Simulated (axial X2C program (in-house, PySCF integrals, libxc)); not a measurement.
**How the levels of IBkI⁺ (f8 s0 orbitals) move with the bond length**

Computed with an in-house all-electron X2C program for linear molecules (integrals from PySCF): two-component X2C with atomic mean-field Coulomb and Gaunt terms, basis I dyall-v3z, Bk dyall-v3z (cores contracted in-house). Orbitals come from Hartree–Fock averaged over the configuration Bk f8 s0; CI then distributes these electrons over the f, s shells of Bk.

At I–Bk–I held linear, both bonds 2.868 Å:

| Ω | energy (cm⁻¹) | g∥ | configuration |
| --- | --- | --- | --- |
| 6 | 0 | 17.59 | 100% f8 |
| 5 | 689 | 14.33 | 100% f8 |
| 4 | 1358 | 11.09 | 100% f8 |
| 3 | 2016 | 7.90 | 100% f8 |
| 2 | 2633 | 4.88 | 100% f8 |
| 1 | 3122 | 2.21 | 100% f8 |
| 0 | 3322 | 0.00 | 100% f8 |
| 5 | 5389 | 15.07 | 100% f8 |
| 4 | 5410 | 10.99 | 100% f8 |
| 3 | 5646 | 7.22 | 100% f8 |
| 2 | 5962 | 3.63 | 100% f8 |
| 1 | 6286 | 0.38 | 100% f8 |
| 0 | 6521 | 0.00 | 100% f8 |
| 0 | 6842 | 0.00 | 100% f8 |

g∥ is the magnitude of 2⟨Lz + ge Sz⟩ for the +Ω component. The lowest 14 levels at most are listed.

At I–Bk–I held linear, both bonds 3.097 Å:

| Ω | energy (cm⁻¹) | g∥ | configuration |
| --- | --- | --- | --- |
| 6 | 0 | 17.60 | 100% f8 |
| 5 | 705 | 14.32 | 100% f8 |
| 4 | 1378 | 11.09 | 100% f8 |
| 3 | 2025 | 7.94 | 100% f8 |
| 2 | 2613 | 4.95 | 100% f8 |
| 1 | 3064 | 2.29 | 100% f8 |
| 0 | 3243 | 0.00 | 100% f8 |
| 5 | 5420 | 15.08 | 100% f8 |
| 4 | 5432 | 11.02 | 100% f8 |
| 3 | 5643 | 7.25 | 100% f8 |
| 2 | 5939 | 3.64 | 100% f8 |
| 1 | 6269 | 0.34 | 100% f8 |
| 0 | 6546 | 0.00 | 100% f8 |
| 0 | 6839 | 0.00 | 100% f8 |

The lowest level lies 3542 cm⁻¹ above the lowest at the first distance.

(1) How does the gap from the lowest to the fifth level change between the two distances?

Dynamic correlation is missing, so gaps between terms are too wide and other configurations may lie lower; the lowest level listed is that of this model, not necessarily the ground state. At most 4 roots were kept for each Ω > 0 (twice that for Ω = 0) within 2.2 eV of the lowest, so higher up levels can be missing between those listed; levels with Ω > 0 are doubly degenerate and listed once, Ω = 0 levels singly. States that fill the shells left empty in the average are placed too high. The molecule was held linear; bending was not examined.

Answers

(1) From 2633 to 2613 cm⁻¹, a factor of 0.99.

Cost: of two timed runs behind this (inputs of 3 atoms), the shorter needed 19 s of wall time and the longer 28 s, on one thread of Arm Neoverse N1. The hosts were shared with other jobs, which can slow a run.
